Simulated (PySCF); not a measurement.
Spinor energies of Md⁸³⁺ (mendelevium, charge +83)

Start: [Ar]. Calculated with PySCF 2.14 in an uncontracted even-tempered set (17 s from 12 bohr⁻², ratio 2.6; 15 p from 16 bohr⁻², ratio 2.6; 5 d from 17 bohr⁻², ratio 2.8; 3 f from 240 bohr⁻², ratio 2.8): generalised Hartree-Fock with the X2C-1e Hamiltonian and a Gaussian nucleus; spin-orbit coupling (SO) screened by Boettger's factors.

| spinor shell | electrons | ε, screened SO (eV) | weight of nominal j (screened SO) | rms radius, screened SO (bohr) |
| --- | --- | --- | --- | --- |
| 1s1/2 | 2 | -154207.2 | 1.000 | 0.0131 |
| 2s1/2 | 2 | -36147.4 | 1.000 | 0.0530 |
| 2p1/2 | 2 | -35263.3 | 1.000 | 0.0439 |
| 2p3/2 | 4 | -29023.5 | 1.000 | 0.0543 |
| 3s1/2 | 2 | -14178.3 | 1.000 | 0.130 |
| 3p1/2 | 2 | -13817.4 | 1.000 | 0.122 |
| 3p3/2 | 4 | -12142.1 | 1.000 | 0.140 |

```
   quantity   screened SO
E (hartree)  -26721.41414
        M_J             0
       ⟨J²⟩         0.000
       ⟨L²⟩         0.249
       ⟨S²⟩         0.249
```

Breit and QED terms are absent; they matter most for the inner s and p1/2 levels.

Densities and radii are taken from the X2C orbitals without a picture-change correction, which distorts them close to the nucleus.
